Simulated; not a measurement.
Molecule: C2H3F2, net charge 0, doublet state. It need not be the lowest isomer of its formula. 
Coordinates optimised at B3LYP-D3(BJ)/def2-TZVP:
```
C
F 1 1.3731
F 1 1.3731 2 107.64
H 1 1.0974 2 106.66 3 -114.15
C 1 1.4749 4 114.24 2 122.59
H 5 1.0792 1 119.45 4 -86.70
H 5 1.0792 6 120.76 1 -173.31
```
Charge 0, spin multiplicity 2.

Basis-set convergence of Hartree-Fock and CCSD correlation energies (hartree) with the program. Cores are frozen in the correlated levels unless marked. Open shells are spin-unrestricted. Spin-orbit coupling is left out. Non-relativistic.

```json
[
 {"basis": "aug-cc-pVDZ", "functions": "119", "E(HF)": "-276.34641", "E(corr, CCSD)": "-0.69394"},
 {"basis": "aug-cc-pVTZ", "functions": "253", "E(HF)": "-276.42103", "E(corr, CCSD)": "-0.84623"},
 {"basis": "aug-cc-pVQZ", "functions": "458", "E(HF)": "-276.43941", "E(corr, CCSD)": "-0.89759"}
]
```

Extrapolating the two largest sets (X = 3 and 4) as X^-3: E(corr) = (64·(-0.89759) - 27·(-0.84623))/37 = -0.9351 Eh, an estimate of the basis-set limit. The largest set recovers 96.0 % of it, the smallest 74.2 %.
